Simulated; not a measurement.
Problem. All-electron atom: Rf2+ in [Rn] 5f14 7s2. Calculated with a radial shooting solver on a logarithmic mesh with Libxc functionals: Dirac Kohn-Sham, PBE, spin-unpolarised, spherical densities, point nucleus; speed of light set to 685.18 atomic units (5 times the physical value, a model run). Some entries of the table are withheld. Estimate them.

| orbital | occ. | eigenvalue (hartree) | <r> (bohr) |
|---|---|---|---|
| 1s1/2 | 2 | -4791.511 | (1) |
| 2s1/2 | 2 | -855.0638 | 0.06002 |
| 2p1/2 | 2 | -830.6468 | 0.05046 |
| 2p3/2 | 4 | -823.8225 | 0.05087 |
| 3s1/2 | 2 | -224.6933 | 0.1483 |
| 3p1/2 | 2 | -212.4505 | 0.1401 |
| 3p3/2 | 4 | -210.8657 | 0.1408 |
| 3d3/2 | 4 | -188.1260 | 0.1214 |
| 3d5/2 | 6 | -187.6800 | 0.1216 |
| 4s1/2 | 2 | -60.81122 | 0.3099 |
| 4p1/2 | 2 | -54.91451 | 0.3074 |
| 4p3/2 | 4 | -54.48025 | 0.3087 |
| 4d3/2 | 4 | -43.48461 | 0.3010 |
| 4d5/2 | 6 | -43.37110 | 0.3014 |
| 4f5/2 | 6 | -27.97598 | 0.2813 |
| 4f7/2 | 8 | -27.93982 | 0.2815 |
| 5s1/2 | 2 | -14.11506 | 0.6197 |
| 5p1/2 | 2 | -11.65000 | 0.6389 |
| 5p3/2 | 4 | -11.53581 | 0.6417 |
| 5d3/2 | 4 | -7.14989 | 0.6923 |
| 5d5/2 | 6 | -7.12419 | 0.6933 |
| 6s1/2 | 2 | -2.53340 | (2) |
| 6p1/2 | 2 | -1.82271 | 1.530 |
| 5f5/2 | 6 | -1.81050 | 0.8798 |
| 5f7/2 | 8 | -1.80544 | 0.8808 |
| 6p3/2 | 4 | -1.80501 | 1.538 |
| 7s1/2 | 2 | -0.63774 | 3.303 |

Solution. 
(1) 1s1/2 <r> (bohr): 0.01442
(2) 6s1/2 <r> (bohr): 1.381

Timing: the run behind this needed 0.21 s of wall time on one thread (processor not recorded).
